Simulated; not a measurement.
Values are calculated unless marked as measured or tabulated.
Task: Isoelectronic series with 20 electrons, each ion in its NIST ground configuration. Level of theory: scalar-relativistic Kohn-Sham, SCAN, spin-polarised, spherical densities, finite nucleus; open shells are filled with parallel spins first (spin-orbit coupling, left out, can overturn this in heavy ions); meta-GGA in the generalised Kohn-Sham scheme; Fermi nuclear charge, rms radius of each element as measured or else 0.836 A^(1/3) + 0.57 fm (a radial shooting solver on a logarithmic mesh with Libxc functionals). Total energies (hartree) and mean radii <r> (bohr):

ion    configuration  E (hartree)   3d up  3p down   3p up
Ni8+        [Ar] 3d2  -1498.99662  0.6932   0.7035  0.6996
Kr16+       [Ar] 3d2  -2660.80859  0.4414   0.4795  0.4774
Ru24+       [Ar] 3d2  -4175.98862  0.3269   0.3635  0.3622
Te32+       [Ar] 3d2  -6059.39670  0.2600   0.2921  0.2913
Nd40+       [Ar] 3d2   -8330.7544  0.2158   0.2435  0.2429
Er48+       [Ar] 3d2  -11015.6778  0.1843   0.2082  0.2077
Os56+       [Ar] 3d2  -14147.7083  0.1607   0.1812  0.1809
Po64+       [Ar] 3d2  -17770.8157  0.1423   0.1600  0.1597
U72+        [Ar] 3d2  -21943.2365  0.1275   0.1427  0.1425
Hs88+       [Ar] 3d2  -32296.7270  0.1052   0.1162  0.1161

Estimate the row of Fm80+ ([Ar] 3d2).

Result: E (hartree) -26747.3469; 3d up 0.1153; 3p down 0.1283; 3p up 0.1282.

Timing: 11 timed runs behind this needed 0.1 to 0.13 s of wall time each (median 0.11 s), on one thread (processor not recorded).
